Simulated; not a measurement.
Consider the ligand exchange at the Si–N bond: `C[SiH](S)N[SiH3]` + CH₃SH → `CS[SiH](C)S` + `N[SiH3]`.

Gas-phase electronic energies from the program, PBE0-D4/def2-TZVP geometries. CCSD(T)/CBS adds triple-zeta CCSD(T) − MP2 to the extrapolated MP2 energy (def2 sets, frozen cores). This one scheme is used for every species. Functionals use def2-TZVPP. Each species was taken in one conformer, which may not be the lowest.

```tsv
level	ΔE (kJ/mol)
PBE-D4	-7.7
r2SCAN	-1.8
CCSD/def2-TZVPP	8.6
HF/def2-QZVPP	15.2
```

Q: What does CCSD(T)/CBS give? (An estimate is asked.)

A: The calculation gave: +2.4 kJ/mol. The listed levels differ from it by -10.1, -4.2, 6.2, 12.8 kJ/mol.

Largest T1 diagnostic among the species: 0.011.

From PBE to PBE0 (25 % exact exchange), in def2-TZVPP and without D4, ΔE moves by +3.4 kJ/mol. In def2-TZVPP, CCSD(T) changes the Hartree–Fock value by −7.7 kJ/mol (the triples alone add −2.6 kJ/mol) and MP2 changes it by −12.5 kJ/mol.

CCSD(T)/CBS has its own doubt, a few kJ/mol and more with outer-core shells, so smaller differences from it don't rank the levels.

Wall-clock times of runs on species here: CCSD(T)/def2-QZVPP single point (2 runs), 14 to 49 s each. They ran on 4 threads of Arm Neoverse V2 or Intel Xeon 6975P-C. Shared hosts; development build.
